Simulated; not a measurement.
The gradient vanishes at this geometry of HfH2Cl2 (point group C2v).

```xyz
5

Hf     0.0544     0.0544     0.0000
Cl     2.3919    -0.4373     0.0000
Cl    -0.4373     2.3919     0.0000
H     -1.7837    -0.2253     0.0000
H     -0.2253    -1.7837     0.0000
```
Charge 0, spin multiplicity 1.

Minimum or saddle, according to B3LYP (VWN5)/def2-TZVP with def2 ECPs, restricted?

Saddle of order 2, 767i, 242i cm⁻¹. Modes (cm⁻¹): 767i, 242i, 86, 340, 345, 464, 881, 1633, 1711. The lowest imaginary mode moves mainly H4, H5. Stepping along it and relaxing lowers the energy by 2.26 eV: the bonds are kept, in a shape that is tetrahedral (that point against this one: Cl–Hf 2.34 against 2.39 Å; sorted bond angles differing by up to 51°), and the point group is then C2v (minimum). Spin–orbit coupling is left out, which matters for heavy atoms.
